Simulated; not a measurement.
Results of a calculation; reference values are marked as such.
Species: No II. Configuration: [Rn] 5f14 7s1. Level of theory: scalar-relativistic Kohn-Sham, LDA (Slater exchange, Perdew-Wang correlation), spin-polarised, spherical densities, finite nucleus; open shells are filled with parallel spins first (spin-orbit coupling, left out, can overturn this in heavy ions); Fermi nuclear charge, rms radius 5.9 fm (estimated from 0.836 A^(1/3) + 0.57 fm) (a radial shooting solver on a logarithmic mesh with Libxc functionals).

Unscreened Slater integrals over Kohn-Sham orbitals (eV). They are taken over the spin-up orbitals. Empty in this configuration: 6d.

\begin{tabular}{lr}
integral & value \\ \hline
F0(7s,7s) & 7.3010 \\
F0(7s,5f) & 9.2577 \\
G3(7s,5f) & 0.48557 \\
F0(7s,6p) & 8.9408 \\
G1(7s,6p) & 1.0008 \\
F0(7s,6s) & 9.1693 \\
G0(7s,6s) & 0.33183 \\
F0(7s,6d) & 7.6569 \\
G2(7s,6d) & 3.4128 \\
F0(5f,5f) & 23.662 \\
F2(5f,5f) & 11.552 \\
F4(5f,5f) & 7.5034 \\
F6(5f,5f) & 5.4990 \\
F0(5f,6p) & 17.985 \\
F2(5f,6p) & 7.5882 \\
G2(5f,6p) & 4.8157 \\
G4(5f,6p) & 3.5370 \\
F0(5f,6s) & 21.460 \\
G3(5f,6s) & 6.4718 \\
F0(5f,6d) & 10.722 \\
F2(5f,6d) & 2.7177 \\
F4(5f,6d) & 1.3128 \\
G1(5f,6d) & 1.4260 \\
G3(5f,6d) & 1.0269 \\
G5(5f,6d) & 0.76054 \\
F0(6p,6p) & 15.687 \\
F2(6p,6p) & 8.5096 \\
F0(6p,6s) & 17.456 \\
G1(6p,6s) & 10.379 \\
F0(6p,6d) & 10.272 \\
F2(6p,6d) & 4.1936 \\
G1(6p,6d) & 4.2298 \\
G3(6p,6d) & 2.5951 \\
F0(6s,6s) & 20.290 \\
F0(6s,6d) & 10.648 \\
G2(6s,6d) & 1.6895 \\
F0(6d,6d) & 8.2386 \\
F2(6d,6d) & 4.1414 \\
F4(6d,6d) & 2.6678 \\
\end{tabular}

The run behind this took 16 s on one thread (processor not recorded).
